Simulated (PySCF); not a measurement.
Isomers of C9H18Ge.

All values: PBE0/pcSseg-1 (PySCF) at PBE0-D3(BJ)/def2-SVP geometries, gas phase, one conformer each. The calculation is non-relativistic, for germanium too.

(1) Rank by the highest IAO charge on any atom, lowest value first.
A. `[CH3:1][C@@H:2]1[CH2:3][CH2:4][CH2:5][C@@H:6]1[GeH:7]1[CH2:8][CH2:9][CH2:10]1` with C5–C6–Ge7–C8 72°, C1–C2–C3–C4 -154°, C2–C3–C4–C5 2°, C3–C4–C5–C6 24°, C4–C5–C6–Ge7 84°
B. `[CH3:1][C@@H:2]1[CH2:3][CH2:4][CH2:5][C@H:6]1[GeH:7]1[CH2:8][CH2:9][CH2:10]1` with C5–C6–Ge7–C8 -71°, C1–C2–C3–C4 -161°, C2–C3–C4–C5 16°, C3–C4–C5–C6 11°, C4–C5–C6–Ge7 -159°
C. `[CH3:1]/[CH:2]=[C:3](/[CH3:4])[C@@H:5]1[GeH2:6][CH2:7][CH2:8][C@@H:9]1[CH3:10]` with C2–C3–C5–Ge6 -153°, C3–C5–Ge6–C7 -148°, C5–Ge6–C7–C8 -9°, Ge6–C7–C8–C9 35°, C7–C8–C9–C10 71°
D. `[CH2:1]=[C:2]([CH3:3])[C@H:4]1[CH2:5][CH2:6][Ge@H:7]([CH3:8])[CH2:9][CH2:10]1` with C1–C2–C4–C5 -97°, C2–C4–C5–C6 -165°, C4–C5–C6–Ge7 -56°, C5–C6–Ge7–C8 163°, C6–Ge7–C9–C10 -42°
E. `[CH2:1]=[CH:2][CH2:3][Ge:4]1([CH3:5])[CH2:6][CH2:7][CH2:8][CH2:9][CH2:10]1` with C1–C2–C3–Ge4 102°, C2–C3–Ge4–C5 -64°, C3–Ge4–C6–C7 74°, Ge4–C6–C7–C8 55°, C6–C7–C8–C9 -66°, C7–C8–C9–C10 66°
F. `[CH3:1]/[CH:2]=[C:3](\[CH3:4])[C@@H:5]1[GeH2:6][CH2:7][CH2:8][C@@H:9]1[CH3:10]` with C2–C3–C5–Ge6 34°, C3–C5–Ge6–C7 -104°, C5–Ge6–C7–C8 6°, Ge6–C7–C8–C9 -33°, C7–C8–C9–C10 -179°

(2) Rank by dipole moment, lowest first.
A. `[CH2:1]=[CH:2][CH2:3][Ge:4]1([CH3:5])[CH2:6][CH2:7][CH2:8][CH2:9][CH2:10]1` with C1–C2–C3–Ge4 102°, C2–C3–Ge4–C5 -64°, C3–Ge4–C6–C7 74°, Ge4–C6–C7–C8 55°, C6–C7–C8–C9 -66°, C7–C8–C9–C10 66°
B. `[CH2:1]=[C:2]([CH3:3])[C@H:4]1[CH2:5][CH2:6][Ge@@H:7]([CH3:8])[CH2:9][CH2:10]1` with C1–C2–C4–C5 -30°, C2–C4–C5–C6 -167°, C4–C5–C6–Ge7 -58°, C5–C6–Ge7–C8 -74°, C6–Ge7–C9–C10 -43°
C. `[CH2:1]=[CH:2][CH2:3][C:4]([CH3:5])([CH3:6])[GeH:7]1[CH2:8][CH2:9][CH2:10]1` with C1–C2–C3–C4 112°, C2–C3–C4–C5 -62°, C3–C4–Ge7–C8 65°, C4–Ge7–C8–C9 97°, Ge7–C8–C9–C10 19°, C8–C9–C10–Ge7 -19°, C4–Ge7–C10–C9 -97°

## Answers

(1) C (+0.572 e), F (+0.589 e), A (+0.718 e), B (+0.739 e), D (+0.789 e), E (+0.947 e).

(2) B (0.31 D), C (0.49 D), A (0.77 D).

All values together:

```csv
SMILES,μ (D),HOMO (eV),LUMO (eV),lowest IAO charge (e),highest IAO charge (e),lowest Hirshfeld charge (e),highest Hirshfeld charge (e)
C[C@@H]1CCC[C@H]1[GeH]1[CH2]C[CH2]1,0.60,-7.36,0.94,-0.505 (C),+0.739 (Ge),-0.160 (C),+0.364 (Ge)
C=CC[C](C)(C)[GeH]1[CH2]C[CH2]1,0.49,-7.22,0.27,-0.508 (C),+0.717 (Ge),-0.159 (C),+0.359 (Ge)
C[C@@H]1CCC[C@@H]1[GeH]1[CH2]C[CH2]1,0.67,-7.29,0.86,-0.503 (C),+0.718 (Ge),-0.160 (C),+0.361 (Ge)
C/C=C(/C)[C@@H]1[GeH2][CH2]C[C@@H]1C,0.76,-6.51,0.57,-0.500 (C),+0.572 (Ge),-0.152 (C),+0.324 (Ge)
C=C(C)[C@H]1C[CH2][Ge@@H]([CH3])[CH2]C1,0.31,-7.01,0.53,-0.677 (C),+0.785 (Ge),-0.208 (C),+0.370 (Ge)
C1CC[CH]([GeH]2[CH2]CC[CH2]2)C1,0.50,-7.60,1.16,-0.504 (C),+0.742 (Ge),-0.156 (C),+0.362 (Ge)
C=[C](C)[Ge@@H]1[CH2]C[C@@H](CC)[CH2]1,0.71,-7.11,0.09,-0.506 (C),+0.748 (Ge),-0.156 (C),+0.359 (Ge)
C=[C](C)[Ge@@H]1[CH2]C[C@H](CC)[CH2]1,0.73,-7.12,0.06,-0.507 (C),+0.737 (Ge),-0.156 (C),+0.357 (Ge)
C/C=C(\C)[C@@H]1[GeH2][CH2]C[C@@H]1C,0.80,-6.44,0.33,-0.502 (C),+0.589 (Ge),-0.153 (C),+0.324 (Ge)
C=C(C)[C@H]1C[CH2][Ge@H]([CH3])[CH2]C1,0.91,-6.99,0.56,-0.675 (C),+0.789 (Ge),-0.206 (C),+0.371 (Ge)
C=C[CH2][Ge@@H]1[CH2]C[C@@]1(C)CC,0.44,-6.78,0.11,-0.504 (C),+0.726 (Ge),-0.160 (C),+0.361 (Ge)
C=C[CH2][Ge]1([CH3])[CH2]CCC[CH2]1,0.77,-6.72,0.40,-0.678 (C),+0.947 (Ge),-0.209 (C),+0.412 (Ge)
```

Conformers: `[CH3:1][C@@H:2]1[CH2:3][CH2:4][CH2:5][C@H:6]1[GeH:7]1[CH2:8][CH2:9][CH2:10]1` with C5–C6–Ge7–C8 -71°, C1–C2–C3–C4 -161°, C2–C3–C4–C5 16°, C3–C4–C5–C6 11°, C4–C5–C6–Ge7 -159°; `[CH2:1]=[CH:2][CH2:3][C:4]([CH3:5])([CH3:6])[GeH:7]1[CH2:8][CH2:9][CH2:10]1` with C1–C2–C3–C4 112°, C2–C3–C4–C5 -62°, C3–C4–Ge7–C8 65°, C4–Ge7–C8–C9 97°, Ge7–C8–C9–C10 19°, C8–C9–C10–Ge7 -19°, C4–Ge7–C10–C9 -97°; `[CH3:1][C@@H:2]1[CH2:3][CH2:4][CH2:5][C@@H:6]1[GeH:7]1[CH2:8][CH2:9][CH2:10]1` with C5–C6–Ge7–C8 72°, C1–C2–C3–C4 -154°, C2–C3–C4–C5 2°, C3–C4–C5–C6 24°, C4–C5–C6–Ge7 84°; `[CH3:1]/[CH:2]=[C:3](/[CH3:4])[C@@H:5]1[GeH2:6][CH2:7][CH2:8][C@@H:9]1[CH3:10]` with C2–C3–C5–Ge6 -153°, C3–C5–Ge6–C7 -148°, C5–Ge6–C7–C8 -9°, Ge6–C7–C8–C9 35°, C7–C8–C9–C10 71°; `[CH2:1]=[C:2]([CH3:3])[C@H:4]1[CH2:5][CH2:6][Ge@@H:7]([CH3:8])[CH2:9][CH2:10]1` with C1–C2–C4–C5 -30°, C2–C4–C5–C6 -167°, C4–C5–C6–Ge7 -58°, C5–C6–Ge7–C8 -74°, C6–Ge7–C9–C10 -43°; `[CH2:1]1[CH2:2][CH2:3][CH:4]([GeH:5]2[CH2:6][CH2:7][CH2:8][CH2:9]2)[CH2:10]1` with C3–C4–Ge5–C6 46°, C10–C1–C2–C3 -8°, C1–C2–C3–C4 -19°, C2–C3–C4–Ge5 162°, C4–Ge5–C6–C7 -101°; `[CH2:1]=[C:2]([CH3:3])[Ge@@H:4]1[CH2:5][CH2:6][C@@H:7]([CH2:8][CH3:9])[CH2:10]1` with C1–C2–Ge4–C5 -127°, C6–C7–C8–C9 -63°, C2–Ge4–C5–C6 -128°, Ge4–C5–C6–C7 37°, C5–C6–C7–C8 -177°, C6–C7–C10–Ge4 38°; `[CH2:1]=[C:2]([CH3:3])[Ge@@H:4]1[CH2:5][CH2:6][C@H:7]([CH2:8][CH3:9])[CH2:10]1` with C1–C2–Ge4–C5 -127°, C6–C7–C8–C9 172°, C2–Ge4–C5–C6 -135°, Ge4–C5–C6–C7 39°, C5–C6–C7–C8 72°, C6–C7–C10–Ge4 35°; `[CH3:1]/[CH:2]=[C:3](\[CH3:4])[C@@H:5]1[GeH2:6][CH2:7][CH2:8][C@@H:9]1[CH3:10]` with C2–C3–C5–Ge6 34°, C3–C5–Ge6–C7 -104°, C5–Ge6–C7–C8 6°, Ge6–C7–C8–C9 -33°, C7–C8–C9–C10 -179°; `[CH2:1]=[C:2]([CH3:3])[C@H:4]1[CH2:5][CH2:6][Ge@H:7]([CH3:8])[CH2:9][CH2:10]1` with C1–C2–C4–C5 -97°, C2–C4–C5–C6 -165°, C4–C5–C6–Ge7 -56°, C5–C6–Ge7–C8 163°, C6–Ge7–C9–C10 -42°; `[CH2:1]=[CH:2][CH2:3][Ge@@H:4]1[CH2:5][CH2:6][C@@:7]1([CH3:8])[CH2:9][CH3:10]` with C1–C2–C3–Ge4 101°, C2–C3–Ge4–C5 157°, C6–C7–C9–C10 169°, C3–Ge4–C5–C6 -132°, Ge4–C5–C6–C7 22°, C5–C6–C7–C8 90°, C3–Ge4–C7–C6 134°; `[CH2:1]=[CH:2][CH2:3][Ge:4]1([CH3:5])[CH2:6][CH2:7][CH2:8][CH2:9][CH2:10]1` with C1–C2–C3–Ge4 102°, C2–C3–Ge4–C5 -64°, C3–Ge4–C6–C7 74°, Ge4–C6–C7–C8 55°, C6–C7–C8–C9 -66°, C7–C8–C9–C10 66°.

Time and hardware: 12 timed runs behind this (PBE0/pcSseg-1 NMR shielding; inputs of 28 atoms) took 2.7 to 5.6 min of wall time each (median 4.4 min), on one thread of various AMD EPYC and Intel Xeon processors (where recorded). Some hosts were shared, so the times are rough.
